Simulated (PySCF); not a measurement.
# How methods differ on the fine-structure interval of Es⁶²⁺

Es⁶²⁺ [Kr] 4d1 [4d3/2^1, M_J = 3/2] → Es⁶²⁺ [Kr] 4d1 [4d5/2^1, M_J = 5/2], as a difference of total energies. Computed with PySCF 2.14 in an even-tempered Gaussian basis (16 s from 11 bohr⁻², ratio 2.8; 14 p from 15 bohr⁻², ratio 2.8; 9 d from 15 bohr⁻², ratio 2.8; 3 f from 52 bohr⁻², ratio 3), with the two-component X2C-1e Hamiltonian. Correlated levels: [Ar] 3d10 frozen; the 90 highest virtual spinors dropped. "Screened" scales the spin-orbit matrix elements by Boettger's factors to mimic the two-electron term; Breit and QED terms are absent.

```
                    method  fine-structure interval (cm⁻¹)
 GHF (screened spin-orbit)                          730410
GMP2 (screened spin-orbit)                          732070
     GHF (bare spin-orbit)                          814100
```
